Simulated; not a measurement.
Es IX, 91 electrons, occupied as [Hg] 5f8 6p3 (not the ground configuration).

All-electron calculation, non-relativistic Kohn-Sham, PBE, spin-polarised, spherical densities, point nucleus; open shells are filled with parallel spins first (spin-orbit coupling, left out, can overturn this in heavy ions); relativity is left out, which matters for an element this heavy. Program: a radial shooting solver on a logarithmic mesh with Libxc functionals.

Energy parts (hartree):
| part | energy |
|---|---|
| total | -30533.1062 |
| kinetic | 30527.6844 |
| electron-nucleus | -72060.2879 |
| Hartree | 11486.8518 |
| exchange-correlation | -487.3544 |

Orbitals (lengths in bohr, moments of r in powers of bohr):
orbital	occ.	eigenvalue (hartree)	<r^4>
1s up	1	-4303.565	2.438e-07
1s down	1	-4303.559	2.438e-07
2s up	1	-761.1380	0.00003769
2s down	1	-761.1312	0.00003769
2p up	3	-738.3998	0.00002326
2p down	3	-738.3925	0.00002326
3s up	1	-199.6196	0.001184
3s down	1	-199.5658	0.001184
3p up	3	-188.3127	0.001019
3p down	3	-188.2620	0.001019
3d up	5	-167.1819	0.0006401
3d down	5	-167.1434	0.0006399
4s up	1	-55.38187	0.02166
4s down	1	-55.35701	0.02162
4p up	3	-50.02367	0.02192
4p down	3	-49.99699	0.02187
4d up	5	-39.99624	0.02187
4d down	5	-39.96531	0.02181
4f up	7	-25.99732	0.02003
4f down	7	-25.95236	0.01995
5s up	1	-15.45823	0.3474
5s down	1	-15.28733	0.3441
5p up	3	-13.27488	0.4069
5p down	3	-13.09856	0.4024
5d up	5	-9.39048	0.5992
5d down	5	-9.20204	0.5902
6s up	1	-5.23339	5.992
6s down	1	-5.01046	6.249
5f up	7	-4.72153	1.676
5f down	1	-4.50997	1.675
6p up	3	-4.50852	7.981
6p down	0	-4.29785	8.477

The highest occupied level is 6p up at -122.68 eV. The density falls to 0.001 e/bohr^3 at r = 2.84 bohr. The spin density at the nucleus is -3.260 e/bohr^3 (1s -0.514, 2s -0.511, 3s -1.115, 4s -0.114, 5s -3.832, 6s 2.826).

The run behind this took 0.33 s on one thread (processor not recorded).
